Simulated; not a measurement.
Excited configurations of Cf3+: one electron is placed in a higher orbital outside [Rn] 5f8. The ground configuration is [Rn] 5f9. All-electron calculation, Dirac Kohn-Sham, BLYP, spin-unpolarised, spherical densities, point nucleus; open shells are shared between the two j in proportion to 2j + 1. Program: a radial shooting solver on a logarithmic mesh with Libxc functionals. Excitation = E - E(ground); binding = E(ion) - E, where the ion is the core of charge +4; n* = 4/sqrt(2 binding) in atomic units, and the quantum defect is n - n*. Eigenvalue and <r> are those of j = l + 1/2.

6d: excitation (eV) 10.410; binding (eV) 29.785; quantum defect 3.297; eigenvalue (eV) -24.456; <r> (bohr) 2.338
6f: excitation (eV) 26.285; binding (eV) 13.910; quantum defect 2.044; eigenvalue (eV) -11.479; <r> (bohr) 4.394
7s: excitation (eV) 10.404; binding (eV) 29.792; quantum defect 4.297; eigenvalue (eV) -26.009; <r> (bohr) 2.925
7p: excitation (eV) 17.647; binding (eV) 22.548; quantum defect 3.893; eigenvalue (eV) -18.688; <r> (bohr) 3.722
7d: excitation (eV) 25.331; binding (eV) 14.864; quantum defect 3.173; eigenvalue (eV) -12.806; <r> (bohr) 4.996
7f: excitation (eV) 30.990; binding (eV) 9.205; quantum defect 2.137; eigenvalue (eV) -7.910; <r> (bohr) 7.614

The Delta-SCF ionisation energy is 40.195 eV (NIST Atomic Spectra Database: 37.7 eV, semi-empirical). Self-interaction in the functional shifts the binding energies and quantum defects, so they are the method's values and not measured ones. Spin polarisation and multiplet splitting are left out, so open shells lie too high by an amount that depends on their filling. Sharing an open shell by 2j + 1 raises it above the true ground level by a part of the spin-orbit splitting, which enters the differences from NIST.

Beside tabulated values, note that spin-unpolarised runs miss the spin-polarisation part of the exchange energy of open shells.

Timing: 8 timed runs behind this took 0.23 to 0.33 s of wall time each (median 0.25 s), on one thread (processor not recorded).
